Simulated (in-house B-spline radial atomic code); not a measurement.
Ra⁸⁺: [Xe] 4f14 5d10 6s1 (9p1/2)1 (an excited or competing configuration)

Computed with an all-electron radial atomic-structure program (B-spline basis): Dirac-Hartree-Fock, average of the jj configuration, Fermi nucleus of rms radius 5.7211 fm.

Effective charges: Z_r = [3n² - l(l+1)]/(2<r>) from the radius, Z_e = n√(-2ε) from the energy, and Slater's rules. Values are occupation-weighted means over j. An effective charge above Z reflects the relativistic contraction of the inner shells.

```tsv
shell	electrons	ε (eV)	<r> (bohr)	Z_r	Z_e	Slater
1s	2	-104760	0.01457	102.99	87.75	87.70
2s	2	-19503	0.06043	99.28	75.72	83.85
2p	6	-16700	0.05571	89.75	70.07	83.85
3s	2	-4999.1	0.157	85.98	57.51	76.75
3p	6	-4187.8	0.1596	78.31	52.63	76.75
3d	10	-3323.5	0.1464	71.73	46.89	66.85
4s	2	-1352	0.3434	69.88	39.87	60.25
4p	6	-1078.6	0.3657	62.90	35.61	60.25
4d	10	-752.92	0.3829	54.85	29.76	48.85
4f	14	-413.16	0.3867	46.54	22.04	37.45
5s	2	-378.7	0.7367	50.90	26.38	30.35
5p	6	-292.96	0.8196	44.53	23.20	30.35
5d	10	-186.37	0.9672	35.67	18.51	16.85
6s	1	-135.22	1.521	35.49	18.91	12.70
9p	1	-27.781	6.555	18.38	12.86	9.00
```

The least bound orbital is 9p1/2 at -27.78 eV, and it is also the most diffuse (<r> = 6.555 bohr).

For the 1s electron the small component carries 11.5 % of the norm, the zero-frequency Breit interaction raises the level by 437.4 eV, self-energy by 293 eV, and vacuum polarisation lowers it by 68.55 eV.

Time and hardware: the run behind this took 1.4 s of wall time on one thread (processor not recorded).
